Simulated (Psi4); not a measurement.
ClK (SMILES [Cl][K]), singlet, geometry from GFN2-xTB (such geometries of metal compounds can be far from the true shape).

Input for Psi4:
```
memory 2 GB

molecule {
0 1
  K    -0.00000000   -0.00000000   -1.21784993
  Cl    0.00000000    0.00000000    1.36112639
}

set basis 6-31g*

energy('b97m-v')
print_variables()
```

What does this run give for the dipole moment, number of basis functions, total energy?


```yaml
dipole_moment: 9.99 D
number_of_basis_functions: 42
total_energy: -1059.8717 Eh
```
